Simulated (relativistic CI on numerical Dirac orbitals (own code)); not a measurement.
## One change at a time: Es LIX

Base calculation: Dirac-Coulomb-Breit CI, KLI orbitals optimised for each configuration, QED by a radiative potential, unscaled Slater integrals.

CI space (outside the closed core [Ar] 3d10): 4s2 4p6 4d5, 4s2 4p6 4d4 4f, 4s2 4p5 4d6, 4s 4p6 4d5 4f, 4p6 4d7, 4p5 4d8, 4s2 4p6 4d3 5s2, 4s2 4p6 4d2 4f 5s2, 4s 4p6 4d3 4f 5s2. Double excitations out of closed p, d and f shells are left out; levels of such configurations are missing from the list, as are those of other unlisted configurations, and high levels can miss mixing partners.

Variants: (1) only the first configuration; (2) one mean potential for all configurations. Shifts of the energy above 4s2 4p6 4d5 2D_5/2, in cm⁻¹, for the lowest level and the first level of each name with at least 55 % of one term (blank where a level changes its place among those of its configuration and J or its character, or is not in the variant):

| Level | Base | Δ(1) | Δ(2) |
| --- | --- | --- | --- |
| 4s2 4p6 4d5 2D_5/2 | 0 | 0 | 0 |
| 4s2 4p6 4d5 2D_3/2 | 835453 | +526 | +1 |
| 4s2 4p6 4d5 4G_9/2 | 1323040 | -582 | +78 |
| 4s2 4p6 4d5 2I_13/2 | 1343163 | -587 | +76 |
| 4s2 4p6 4d5 4D_1/2 | 1345691 | -576 | +71 |
| 4s2 4p6 4d5 2G_7/2 | 1400477 | -586 | +60 |
| 4s2 4p6 4d5 4F_5/2 | 1406963 | +62 | +57 |
| 4s2 4p6 4d5 2P_3/2 | 1559237 | +130 | +23 |

At this charge energies of transitions that change n are usually good to better than 1 %, and those within a shell (Δn = 0) to a few per cent.

Ionisation energy from the two ground configurations alone: base 3694.56 eV. The NIST ASD value (theoretical) is 3694 eV.

LS names give the leading component of a level, which can be under half, so a name can repeat, a term be missing and a line seem to break the LS rules.

Timing: 3 timed runs behind this took 0.08 to 1.4 s of wall time each, on one thread of Intel Xeon Platinum 8375C (Ice Lake). The hosts were shared with other jobs, which can slow a run.
